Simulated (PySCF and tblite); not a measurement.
Results of a calculation; reference values are marked as such.
C4H8O2S, numbered as in [CH3:1][O:2]/[CH:3]=[CH:4]/[S@:5]([CH3:6])=[O:7].

Conformers came from 90 starts (ETKDG and KDG, MMFF94s, GFN2-xTB); geometries are GFN2-xTB. Free energies are B3LYP-D3(BJ)/def2-SVP (IEF-PCM, methanol) single points with GFN2-xTB rigid-rotor and vibrational terms (modes under about 100 cm⁻¹ blended into free rotors). Symmetry numbers and mirror images are counted. Conformers within 2.5 kcal/mol (GFN2-xTB free energy) were kept, 6 at most. Run with PySCF (density fitting) and tblite.

Rotational constants are equilibrium values for the commonest isotopes; dipoles come from the energy level named and are polarised by its solvent model.

Torsions listed: C1–O2–C3–C4, C3–C4–S5–O7.

```tsv
conformer	shape	symmetry
1	-1°, 1°	C1
2	180°, 3°	C1
3	2°, 158°	C1
```

Problem. Give the rotational constants and dipole components.

Solution. 
| conformer | A (MHz) | B (MHz) | C (MHz) | abs μa (D) | abs μb (D) | abs μc (D) | κ | Ic−Ia−Ib (u Å²) |
| --- | --- | --- | --- | --- | --- | --- | --- | --- |
| 1 | 5013 | 1098 | 995 | 2.20 | 5.20 | 1.17 | -0.95 | -53.0 |
| 2 | 5240 | 1022 | 950 | 1.46 | 2.64 | 0.40 | -0.97 | -59.1 |
| 3 | 5061 | 1021 | 961 | 3.54 | 3.03 | 0.70 | -0.97 | -68.6 |

Problem. Which type of transition is strongest for conformer 1?

Solution. b-type, since that component is clearly the largest; the top is near-prolate.

The minima are those of GFN2-xTB; planar forms about aryl–S or allylic bonds may be saddles in DFT.


Conformer gaps in def2-SVP on xTB geometries can be 2 kcal/mol too large for S=O, P=O and other polar bonds.

Cost: the calculation behind this (15 atoms in its input) took 70 s on one thread of Arm Neoverse V2. The host was shared with other jobs.
